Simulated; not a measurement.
The numbers below are computed, except where a source is named.
All-electron atom: Ti5+ in [Ne] 3s2 3p5 (the NIST ground configuration). Code: a radial shooting solver on a logarithmic mesh with Libxc functionals. Model: Dirac Kohn-Sham, LDA (Slater exchange, Perdew-Zunger correlation), spin-unpolarised, spherical densities, finite nucleus; open shells fill j = l - 1/2 first; Fermi nuclear charge, rms radius 3.5921 fm.

Normalised radial functions P(r) = r R(r) (large component), r in bohr:

r           2s1/2
0.002582   0.1513
0.003256   0.1874
0.004107   0.2311
0.005221   0.2856
0.006584   0.3481
0.008303   0.4208
0.01056    0.5061
0.01331    0.5963
0.01679    0.6898
0.02134    0.7815
0.02691    0.8524
0.03394    0.8875
0.04315    0.8608
0.05441    0.7461
0.06862    0.5180
0.08724    0.1485
0.11      -0.3257
0.1387    -0.8637
0.1764    -1.3877
0.2224    -1.7394
0.2805    -1.8347
0.3566    -1.6303
0.4497    -1.2152
0.5672    -0.7406
0.721     -0.3456
0.9093    -0.1235
1.147     -0.0311
1.458     -0.0047
1.838     -0.0004
2.318     0.0000
2.947     0.0000
3.717     0.0000

2s1/2: eigenvalue -616.91 eV, 1 radial node at r = 0.0943 bohr, <r> = 0.325 bohr, 90 % of the charge inside 0.506 bohr.

Timing: the calculation behind this took 0.09 s of wall time on one thread (processor not recorded).
